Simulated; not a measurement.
The gradient vanishes at this geometry of AsH4 (point group C3v).

```xyz
5

As     0.0000     0.0000    -0.3261
H      0.0001     0.0000     1.1844
H      1.5918     0.0000    -0.2861
H     -0.7960     1.3784    -0.2861
H     -0.7960    -1.3784    -0.2861
```
Charge 0, spin multiplicity 2.

### Question
A frequency calculation with frozen-core MP2/def2-TZVP, unrestricted follows. What does it show?

### Answer
Saddle of order 2, 907i, 906i cm⁻¹. Vibrational wavenumbers (cm⁻¹): 907i, 906i, 818, 1124, 1124, 1631 (the lowest ones). The lowest imaginary mode moves mainly H3, H4, H5. Stepping along it and relaxing lowers the energy by 58.1 kJ/mol: the bonds are kept, in a shape that is four-coordinate with largest angles of 173° and 97° (that point against this one: As–H 1.50/1.64 against 1.51/1.59 Å; sorted bond angles differing by up to 53°), and the point group is then C2v (minimum). At the final point <S²> of the reference = 0.79.
